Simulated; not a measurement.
Q: The mean radii <r> (bohr) of the occupied orbitals of an atom or ion are listed with their occupations. Calculated with a radial shooting solver on a logarithmic mesh with Libxc functionals: Dirac Kohn-Sham, BLYP, spin-unpolarised, spherical densities, point nucleus.

| orbital | occ. | <r> |
|---|---|---|
| 1s1/2 | 2 | 0.01081 |
| 2s1/2 | 2 | 0.04451 |
| 2p1/2 | 2 | 0.03519 |
| 2p3/2 | 4 | 0.04757 |
| 3s1/2 | 2 | 0.1172 |
| 3p1/2 | 2 | 0.1092 |
| 3p3/2 | 4 | 0.1313 |
| 3d3/2 | 4 | 0.1122 |
| 3d5/2 | 6 | 0.1184 |
| 4s1/2 | 2 | 0.2521 |
| 4p1/2 | 2 | 0.2487 |
| 4p3/2 | 4 | 0.2898 |
| 4d3/2 | 4 | 0.2821 |
| 4d5/2 | 6 | 0.2934 |
| 4f5/2 | 6 | 0.2738 |
| 4f7/2 | 8 | 0.2791 |
| 5s1/2 | 2 | 0.5053 |
| 5p1/2 | 2 | 0.5177 |
| 5p3/2 | 4 | 0.6019 |
| 5d3/2 | 4 | 0.6470 |
| 5d5/2 | 6 | 0.6741 |
| 6s1/2 | 2 | 1.074 |
| 6p1/2 | 2 | 1.166 |
| 6p3/2 | 4 | 1.396 |
| 5f5/2 | 6 | 0.8456 |
| 5f7/2 | 8 | 0.8677 |
| 7p1/2 | 1 | 2.738 |
| 7p3/2 | 2 | 3.172 |

Name the element and its charge. Open shells, if any, are shared by 2j + 1.

A: Z = 106, seaborgium, charge +3: Sg3+ in [Rn] 5f14 7p3. The 1s radius gives Z: for a bare nucleus <r> = (2 gamma + 1)/(2Z) with gamma = sqrt(1 - (Z/c)^2), 0.0107 bohr for Z = 106, and screening makes it slightly larger (0.01081 here). The occupations add up to 103, and the charge is Z minus that.

The calculation behind this needed 0.23 s (wall time) on one thread (processor not recorded).
